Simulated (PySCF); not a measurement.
Family: molecular n-dopants and donors. Gas-phase values, no solvent. Each species was relaxed from one start; no search for lower structures was made at this level. TTF is planar here, with a centre of inversion, so its dipole is zero by symmetry; the free molecule folds easily into a boat form, which is polar. Strings in code marks are SMILES.

The dipole moment from two functionals at the same geometries (B3LYP-D3(BJ)/def2-SVP), both in PySCF: PBE-D3(BJ)/def2-SVP and PBE0-D3(BJ)/def2-SVP. 

| species | PBE-D3(BJ)/def2-SVP (D) | PBE0-D3(BJ)/def2-SVP (D) |
|---|---|---|
| TTF `C1=CSC(=C2SC=CS2)S1` | 0.00 | 0.00 |
| dihydrodimethylphenazine `CN1c2ccccc2N(C)c2ccccc21` | 0.62 | 0.51 |
| dipyranylidene `C1=CC(=C2C=COC=C2)C=CO1` | 0.00 | 0.00 |

Over these rows, drawn at random from the members with no instability flagged (it was tested for open shells, ions and some series alone), PBE minus PBE0-D3(BJ): mean +0.04 D, from 0.00 D to +0.10 D.
